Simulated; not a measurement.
Values are calculated unless marked as measured or tabulated.
Bi55+, configuration [Ne] 3s2 3p5.5 3d10 4s0.5 (fractional occupations, a model configuration). Level of theory: scalar-relativistic Kohn-Sham, PBEsol, spin-unpolarised, spherical densities, finite nucleus; Fermi nuclear charge, rms radius 5.5211 fm (a radial shooting solver on a logarithmic mesh with Libxc functionals).

Radial electron density D(r) = 4 pi r^2 rho(r):

| r (bohr) | D(r) (e/bohr) |
|---|---|
| 0.0006069 | 6.279 |
| 0.0006843 | 7.511 |
| 0.0007654 | 8.863 |
| 0.000863 | 10.56 |
| 0.000973 | 12.56 |
| 0.001097 | 14.90 |
| 0.001227 | 17.43 |
| 0.001384 | 20.55 |
| 0.00156 | 24.16 |
| 0.001759 | 28.28 |
| 0.001967 | 32.64 |
| 0.002218 | 37.88 |
| 0.002501 | 43.72 |
| 0.00282 | 50.16 |
| 0.003154 | 56.67 |
| 0.003556 | 64.12 |
| 0.004009 | 71.92 |
| 0.004521 | 79.90 |
| 0.005056 | 87.30 |
| 0.005701 | 94.91 |
| 0.006428 | 101.8 |
| 0.007247 | 107.7 |
| 0.008106 | 111.9 |
| 0.00914 | 114.8 |
| 0.01031 | 115.7 |
| 0.01162 | 114.7 |
| 0.013 | 112.3 |
| 0.01465 | 108.6 |
| 0.01652 | 104.6 |
| 0.01863 | 101.5 |
| 0.02083 | 100.4 |
| 0.02349 | 102.2 |
| 0.02649 | 107.7 |
| 0.02986 | 116.6 |
| 0.0334 | 127.2 |
| 0.03766 | 138.8 |
| 0.04246 | 148.2 |
| 0.04788 | 152.7 |
| 0.05355 | 151.1 |
| 0.06038 | 143.4 |
| 0.06808 | 131.9 |
| 0.07676 | 120.5 |
| 0.08585 | 113.7 |
| 0.0968 | 112.9 |
| 0.1091 | 118.0 |
| 0.1231 | 124.9 |
| 0.1376 | 127.6 |
| 0.1552 | 121.7 |
| 0.175 | 105.4 |
| 0.1973 | 81.44 |
| 0.2207 | 57.34 |
| 0.2488 | 34.93 |
| 0.2805 | 19.02 |
| 0.3163 | 9.586 |
| 0.3538 | 4.922 |
| 0.3989 | 2.395 |
| 0.4497 | 1.112 |
| 0.5071 | 0.4539 |
| 0.5672 | 0.1634 |
| 0.6395 | 0.04243 |
| 0.721 | 0.008123 |
| 0.8129 | 0.001101 |
| 0.9093 | 0.0001203 |

D(r) has 3 maxima, at r = 0.0103, 0.0490, 0.137 bohr, and minima at 0.0207, 0.0923 bohr, inside which lie 1.89, 11.19 electrons.

The run behind this needed 0.06 s of wall time on one thread (processor not recorded).
